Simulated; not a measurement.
Neutral xenon, 54 electrons, occupied as [Xe].

All-electron calculation, scalar-relativistic Kohn-Sham, LB94 model potential, spin-polarised, spherical densities, finite nucleus; Fermi nuclear charge, rms radius 4.7859 fm. Program: a radial shooting solver on a logarithmic mesh with Libxc functionals.

Energy parts (eV):
kinetic: 213768.045
electron-nucleus: -491381.542
Hartree: 80054.646
(The LB94 potential has no energy functional, so no total or exchange-correlation energy is given.)

Orbitals (lengths in bohr, moments of r in powers of bohr; r(90%) holds 90 % of the orbital's charge):
| orbital | occ. | eigenvalue (eV) | <r^2> | <1/r> | r(90%) |
|---|---|---|---|---|---|
| 1s | 2 | -34530.49 | 0.0009607 | 58.16 | 0.0479 |
| 2s | 2 | -5392.915 | 0.01542 | 13.35 | 0.177 |
| 2p | 6 | -4845.064 | 0.01221 | 12.76 | 0.163 |
| 3s | 2 | -1114.908 | 0.1069 | 4.785 | 0.449 |
| 3p | 6 | -937.3114 | 0.1069 | 4.555 | 0.455 |
| 3d | 10 | -672.9677 | 0.09260 | 4.323 | 0.439 |
| 4s | 2 | -204.5536 | 0.5811 | 1.950 | 1.03 |
| 4p | 6 | -148.6339 | 0.6671 | 1.789 | 1.12 |
| 4d | 10 | -67.0323 | 0.8885 | 1.517 | 1.32 |
| 4f | 0 | -0.7209 | 431.9 | 0.05821 | 28.6 |
| 5s | 2 | -24.8916 | 3.788 | 0.7257 | 2.68 |
| 5p | 6 | -12.8891 | 6.021 | 0.5735 | 3.45 |
| 5d | 0 | -2.2752 | 35.17 | 0.2387 | 8.69 |
| 6s | 0 | -4.1424 | 32.13 | 0.2360 | 7.79 |
| 6p | 0 | -2.4056 | 60.29 | 0.1756 | 10.8 |

The highest occupied level is 5p at -12.889 eV. The electron density at the nucleus is 2.807e+05 e/bohr^3 (large components only). Summed over all electrons, <r^2> = 59.64 bohr^2, which gives a Langevin (diamagnetic) susceptibility term of -47.2 x 10^-6 cm^3/mol. The density falls to 0.001 e/bohr^3 at r = 4.38 bohr.

Time and hardware: the calculation behind this took 7.7 s of wall time on one thread (processor not recorded).
